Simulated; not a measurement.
Reactions of C₃H₆BrF, SMILES `CC(F)CBr`.

Calculated with an electronic-structure code (gas phase, PBE0-D4/def2-TZVP geometries, no zero-point term in ΔE). CCSD(T)/CBS adds triple-zeta CCSD(T) − MP2 to the extrapolated MP2 energy (def2 sets, frozen cores). This one scheme is used for every species, atoms too. Functionals use def2-TZVPP. No spin–orbit coupling; open shells (•) take unrestricted orbitals. Spin–orbit coupling would lower the free atoms: clearly for Br. For Br outer-core shells are correlated without core-valence functions, so the limit isn't a true one: a few kJ/mol of doubt a bond, and 10 to 20 or more in all where bonds break to atoms. Scalar relativity is left out up to krypton. One conformer a species, not always the lowest. Close contacts that the SMILES don't draw, and that count in the energies: Br···Al 2.72 Å in `[OH][AlH][CH2]Br`.

```
                                              reaction  CCSD(T)/CBS(def2) (kcal/mol)
`CC(F)CBr` + `[OH][AlH2]` → `[OH][AlH][CH2]Br` + `CCF`                          -8.0
               `CC(F)CBr` + `OCO` → `CC(F)OCO` + `CBr`                           1.1
                   `CC(F)CBr` + H₂S → `CC(F)S` + `CBr`                             ?
                       `CC(F)CBr` + H₂ → `CCCBr` + H–F                         -22.5
             `CC(F)CBr` + SiH₄ → `FC([SiH3])CBr` + CH₄                          -1.3
                  `CC(F)CBr` + HCl → `FC(Cl)CBr` + CH₄                             ?
                      `CC(F)CBr` → Br• + `[CH2]C(C)F`•                          78.6
                    `CC(F)CBr` + H–F → `CC(F)CF` + HBr                           8.7
                         `CC(F)CBr` → `CCBr` + `[CH]F`                             ?
                   `CC(F)CBr` + HCl → `CC(F)CCl` + HBr                           1.6
```

Q: Fill in the missing values. (An estimate is asked.)

A: the program gave: `CC(F)CBr` + H₂S → `CC(F)S` + `CBr`: +4.2 kcal/mol; `CC(F)CBr` + HCl → `FC(Cl)CBr` + CH₄: +5.5 kcal/mol; `CC(F)CBr` → `CCBr` + `[CH]F`: +91.6 kcal/mol.

Largest T1 diagnostic: 0.018, for `[CH]F`.

Wall times of runs on species here (2 to 13 atoms): PBE0-D4/def2-TZVPP single point (23 runs), 0.05 to 7 s each on 2 to 4 threads, plus one NVIDIA H100 GPU for one of the runs; CCSD(T)/def2-TZVPP single point (23 runs), 0.1 s to 3.9 min each on 2 to 4 threads, plus one NVIDIA H100 GPU for 2 of the runs; PBE0-D4/def2-TZVP relaxation (23 runs), 0.15 to 83 s each on 2 to 4 threads, plus one NVIDIA H100 GPU for 2 of the runs; PBE0-D4/def2-TZVP vibrational analysis (18 runs), 0.15 s to 4.3 min each on 2 to 4 threads. They ran on various AMD EPYC, Arm Neoverse and Intel Xeon processors (where recorded). Some hosts and some GPUs were shared, and the program was a development build.
